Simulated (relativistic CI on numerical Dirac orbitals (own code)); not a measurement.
Ts¹⁰²⁺: computed level list

These numbers are calculated, not measured: Dirac-Coulomb-Breit CI, separate exchange-only KLI orbitals for each configuration, model QED (radiative potential, 1s self-energy scaled to tabulated hydrogen-like ionisation energies up to Z = 110 and extrapolated), unscaled Slater integrals (own radial code, finite nucleus).

Configurations in the expansion (outside the closed core [Ne]): 3s2.3p3, 3s2.3p2.3d, 3s.3p4, 3s2.3p.3d2, 3p5, 3s.3p3.3d, 3p3.3d2, 3s.3p2.3d2, 3p4.3d, 3s2.3p.3d.4s, 3s2.3p2.4s, 3s2.3p.3d.4p, 3s2.3p2.4p, 3s.3p2.3d.4s, 3s2.3p2.4d, 3s2.3p2.4f. Levels of other configurations are missing.

The lowest level is 3s2.3p3 2P°_3/2, with 50 % of that term; Hund's rules for 3s2.3p3 give 4S° with J = 3/2, of which the calculation keeps J, while another term leads.

| No. | Configuration | Term | J | E (eV) | % | Landé g | Lifetime (s) | jj configuration (%) |
| --- | --- | --- | --- | --- | --- | --- | --- | --- |
| 1 | 3s2.3p3 | 2P° | 3/2 | 0.00 | 50 | 1.298 |  | 3p3/2 (100) |
| 2 | 3s2.3p2.3d | 2D | 3/2 | 416.65 | 44 | 0.760 | 2.79e-11 | 3p1/2^2 3d3/2 (100) |
| 3 | 3s2.3p2.3d | 2D | 5/2 | 1104.76 | 37 | 1.166 | 2.20e-13 | 3p1/2^2 3d5/2 (100) |
| 4 | 3s2.3p3 | 4S° | 3/2 | 3841.92 | 55 | 1.433 | 2.28e-12 | 3p1/2 3p3/2^2 (100) |
| 5 | 3s2.3p3 | 2D° | 5/2 | 3857.71 | 100 | 1.157 | 3.15e-12 | 3p1/2 3p3/2^2 (100) |
| 6 | 3s2.3p3 | 2P° | 1/2 | 3888.34 | 100 | 0.605 | 3.33e-12 | 3p1/2 3p3/2^2 (100) |
| 7 | 3s.3p4 | 4P | 5/2 | 4183.41 | 64 | 1.408 | 2.82e-14 | 3s 3p3/2^2 (94) |
| 8 | 3s.3p4 | 2P | 3/2 | 4226.58 | 29 | 1.111 | 1.65e-14 | 3s 3p3/2^2 (53) |
| 9 | 3s.3p4 | 2S | 1/2 | 4238.09 | 50 | 1.725 | 1.74e-14 | 3s 3p3/2^2 (75) |
| 10 | 3s2.3p2.3d | 4F | 5/2 | 4245.56 | 46 | 0.942 | 3.08e-12 | 3p1/2 3p3/2 3d3/2 (98) |
| 11 | 3s2.3p2.3d | 4D | 1/2 | 4255.75 | 72 | 0.365 | 6.41e-13 | 3p1/2 3p3/2 3d3/2 (93) |
| 12 | 3s2.3p2.3d | 4F | 3/2 | 4256.25 | 26 | 0.889 | 2.96e-14 | 3p1/2 3p3/2 3d3/2 (84) |
| 13 | 3s2.3p2.3d | 2G | 7/2 | 4264.11 | 59 | 0.973 | 1.58e-11 | 3p1/2 3p3/2 3d3/2 (100) |
| 14 | 3s2.3p2.3d | 2D | 5/2 | 4332.26 | 38 | 1.111 | 3.04e-15 | 3p1/2 3p3/2 3d3/2 (96) |
| 15 | 3s2.3p2.3d | 2P | 1/2 | 4358.53 | 36 | 1.648 | 2.09e-15 | 3p1/2 3p3/2 3d3/2 (83) |
| 16 | 3s2.3p2.3d | 2D | 3/2 | 4364.79 | 26 | 1.167 | 1.41e-15 | 3p1/2 3p3/2 3d3/2 (69) |
| 17 | 3s.3p3.3d | 4D° | 5/2 | 4593.17 | 29 | 1.199 | 8.83e-13 | 3s 3p3/2 3d3/2 (98) |
| 18 | 3s.3p3.3d | 4D° | 3/2 | 4595.89 | 30 | 1.175 | 1.28e-13 | 3s 3p3/2 3d3/2 (98) |
| 19 | 3s.3p3.3d | 4P° | 1/2 | 4602.46 | 47 | 2.172 | 8.33e-13 | 3s 3p3/2 3d3/2 (99) |
| 20 | 3s.3p3.3d | 2F° | 7/2 | 4613.59 | 29 | 1.169 | 1.74e-12 | 3s 3p3/2 3d3/2 (99) |
| 21 | 3s.3p3.3d | 2D° | 3/2 | 4642.79 | 30 | 0.997 | 1.82e-14 | 3s 3p3/2 3d3/2 (83) |
| 22 | 3s2.3p.3d2 | 4G° | 5/2 | 4649.21 | 23 | 0.814 | 1.76e-14 | 3s 3p3/2 3d3/2 (53) |
| 23 | 3s.3p3.3d | 4D° | 1/2 | 4666.46 | 38 | 0.528 | 8.08e-15 | 3s 3p3/2 3d3/2 (83) |
| 24 | 3s2.3p.3d2 | 4G° | 5/2 | 4699.17 | 26 | 0.824 | 2.94e-15 | 3p1/2 3d3/2^2 (52) |
| 25 | 3s2.3p.3d2 | 2P° | 1/2 | 4780.64 | 43 | 0.608 | 2.25e-15 | 3p1/2 3d3/2^2 (83) |
| 26 | 3s2.3p.3d2 | 2D° | 3/2 | 4795.21 | 35 | 0.797 | 1.39e-15 | 3p1/2 3d3/2^2 (81) |
| 27 | 3s2.3p2.3d | 4D | 7/2 | 4910.76 | 49 | 1.281 | 3.87e-12 | 3p1/2 3p3/2 3d5/2 (100) |
| 28 | 3s2.3p2.3d | 2G | 9/2 | 4929.65 | 66 | 1.147 | 1.98e-11 | 3p1/2 3p3/2 3d5/2 (100) |
| 29 | 3s2.3p2.3d | 2P | 3/2 | 4936.27 | 49 | 1.291 | 2.68e-13 | 3p1/2 3p3/2 3d5/2 (100) |
| 30 | 3s2.3p2.3d | 2F | 5/2 | 4942.71 | 41 | 1.070 | 2.99e-13 | 3p1/2 3p3/2 3d5/2 (100) |
| 31 | 3s2.3p2.3d | 4P | 5/2 | 4967.61 | 43 | 1.280 | 1.16e-13 | 3p1/2 3p3/2 3d5/2 (99) |
| 32 | 3s2.3p2.3d | 2F | 7/2 | 4975.88 | 70 | 1.114 | 1.31e-13 | 3p1/2 3p3/2 3d5/2 (100) |
| 33 | 3s2.3p2.3d | 2D | 3/2 | 4993.56 | 59 | 0.914 | 1.85e-13 | 3p1/2 3p3/2 3d5/2 (100) |
| 34 | 3s2.3p2.3d | 2P | 1/2 | 4996.11 | 54 | 1.211 | 1.58e-13 | 3p1/2 3p3/2 3d5/2 (99) |
| 35 | 3s.3p2.3d2 | 4F | 3/2 | 5021.19 | 44 | 0.503 | 3.98e-12 | 3s 3p1/2^2 3d3/2^2 (100) |
| 36 | 3s.3p2.3d2 | 4F | 5/2 | 5041.05 | 21 | 1.005 | 1.45e-12 | 3s 3p1/2^2 3d3/2^2 (100) |
| 37 | 3s.3p2.3d2 | 4P | 1/2 | 5083.19 | 41 | 2.014 | 2.67e-12 | 3s 3p1/2^2 3d3/2^2 (100) |
| 38 | 3s.3p3.3d | 4F° | 9/2 | 5250.28 | 52 | 1.297 | 9.69e-12 | 3s 3p3/2 3d5/2 (100) |
| 39 | 3s.3p3.3d | 2D° | 5/2 | 5285.92 | 30 | 1.326 | 3.40e-14 | 3s 3p3/2 3d5/2 (97) |
| 40 | 3s.3p3.3d | 4D° | 7/2 | 5299.10 | 37 | 1.256 | 1.20e-13 | 3s 3p3/2 3d5/2 (97) |
| 41 | 3s.3p3.3d | 2D° | 3/2 | 5309.13 | 36 | 1.088 | 4.35e-14 | 3s 3p3/2 3d5/2 (95) |
| 42 | 3s.3p3.3d | 2F° | 7/2 | 5321.72 | 29 | 1.152 | 9.58e-15 | 3s 3p3/2 3d5/2 (84) |
| 43 | 3s.3p3.3d | 2D° | 5/2 | 5345.29 | 21 | 1.088 | 3.90e-14 | 3s 3p3/2 3d5/2 (53) |
| 44 | 3s.3p3.3d | 2P° | 1/2 | 5349.26 | 48 | 0.805 | 1.77e-13 | 3s 3p3/2 3d5/2 (94) |
| 45 | 3s.3p3.3d | 2P° | 3/2 | 5351.92 | 29 | 1.321 | 1.39e-14 | 3s 3p3/2 3d5/2 (82) |

Energies count from the lowest computed level; ° marks odd parity; lifetimes are radiative, by E1, M1, E2, M2 decay to levels of this space only. Filled j subshells are mostly left out of the jj labels.

The mean weight of the leading LS term, summed over parents, in these 45 levels is 44 %, and that of the leading jj configuration (from the same eigenvectors) 90 %, so jj coupling describes them better and the LS labels are nominal.

At this charge energies of transitions that change n are usually good to better than 1 %, and those within a shell (Δn = 0) to a few per cent.

LS names give the leading component of a level, which can be under half, so a name can repeat, a term be missing and a line seem to break the LS rules.

Cost: the calculation behind this took 0.55 s (wall time) on one thread (processor not recorded).
